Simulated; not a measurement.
Values are calculated unless marked as measured or tabulated.
Question: These are the eigenvalues of the occupied orbitals of an atom or ion with whole-number occupations (hartree). Code: a radial shooting solver on a logarithmic mesh with Libxc functionals. Model: scalar-relativistic Kohn-Sham, PBEsol, spin-polarised, spherical densities, finite nucleus; Fermi nuclear charge, rms radius of each element as measured or else 0.836 A^(1/3) + 0.57 fm.

1s up: -3826.002
1s down: -3826.001
2s up: -703.9801
2s down: -703.9794
2p up: -593.7311
2p down: -593.7301
3s up: -175.3133
3s down: -175.3125
3p up: -144.3238
3p down: -144.3229
3d up: -115.4837
3d down: -115.4829
4s up: -43.67914
4s down: -43.67789
4p up: -33.53297
4p down: -33.53164
4d up: -22.66959
4d down: -22.66812
4f up: -10.92529
4f down: -10.92371
5s up: -9.80286
5s down: -9.79956
5p up: -6.76686
5p down: -6.76354
5d up: -3.44183
5d down: -3.43600
6s up: -2.15896
6s down: -2.13418
6p up: -1.45019
6p down: -1.42216

Which element is it, and in what charge state? The configuration may be excited. Open shells, if any, are filled with parallel spins first.

Answer: Z = 88, radium, charge +3: Ra3+ in [Hg] 6p5. The list shows which subshells hold electrons but not how many an open one holds; the 1s level, -3826 hartree, gives Z - s = 87.5 by -(Z - s)^2/2, which with screening and relativity narrows Z to a few neighbours, and the depths of the outer levels then fix element, charge and occupations together.

The calculation behind this needed 0.32 s (wall time) on one thread (processor not recorded).
